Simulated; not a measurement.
Reactions of `OC1([SiH3])CC1`.

Program: an electronic-structure code. Geometries: PBE0-D4/def2-TZVP. ΔE: electronic, gas phase. CCSD(T)/CBS is the MP2 limit (def2-TZVPP, def2-QZVPP) plus CCSD(T) − MP2 in def2-TZVPP, frozen cores. This one scheme is used for every species. DFT in def2-TZVPP. def2 core potentials past Kr. For I, Se, Te outer-core shells are correlated without core-valence functions, which leaves a few kJ/mol of doubt a bond. Scalar relativity is left out up to krypton. One conformer a species, not always the lowest.

```json
{"reaction": "`OC1([SiH3])CC1` + `CI` → `[SiH3]CI` + `OC1CC1`", "ωB97M-V (kJ/mol)": "-4"}
{"reaction": "`OC1([SiH3])CC1` + `O[Si](O)(F)O[SiH3]` → `O[Si](F)(O[SiH3])O[SiH3]` + `OC1CC1`", "ωB97M-V (kJ/mol)": "-110"}
{"reaction": "`OC1([SiH3])CC1` + `C[SiH2][TeH]` → `C[SiH2][Te][SiH3]` + `OC1CC1`", "ωB97M-V (kJ/mol)": "-69"}
{"reaction": "`OC1([SiH3])CC1` + `CC(C)S` → `CC(C)S[SiH3]` + `OC1CC1`", "ωB97M-V (kJ/mol)": "-62"}
{"reaction": "`OC1([SiH3])CC1` + `[NH2][AlH][SeH]` → `[SiH3][NH][AlH][SeH]` + `OC1CC1`", "ωB97M-V (kJ/mol)": "-62"}
{"reaction": "`OC1([SiH3])CC1` + H₂ → `OC1CC1` + SiH₄", "ωB97M-V (kJ/mol)": "-29"}
{"reaction": "`OC1([SiH3])CC1` + H–F → `F[SiH3]` + `OC1CC1`", "ωB97M-V (kJ/mol)": "-137"}
```

**Question.** Give the CCSD(T)/CBS values in the same order. (Best estimate.)

**Answer.** Computed: -6, -111, -73, -63, -62, -27, -133 kJ/mol.

Largest T1 diagnostic: 0.011, for `O[Si](F)(O[SiH3])O[SiH3]`.

Wall-clock times of runs on species here (2 to 15 atoms): PBE0-D4/def2-TZVPP single point (16 runs), 0.05 to 4.7 s each on 2 to 4 threads, plus one NVIDIA H100 GPU for 2 of the runs; PBE0-D4/def2-TZVP vibrational analysis (12 runs), 0.15 s to 3.5 min each on 2 to 4 threads. They ran on various AMD EPYC, Arm Neoverse and Intel Xeon processors (where recorded). Some hosts and some GPUs were shared, and the program was a development build.
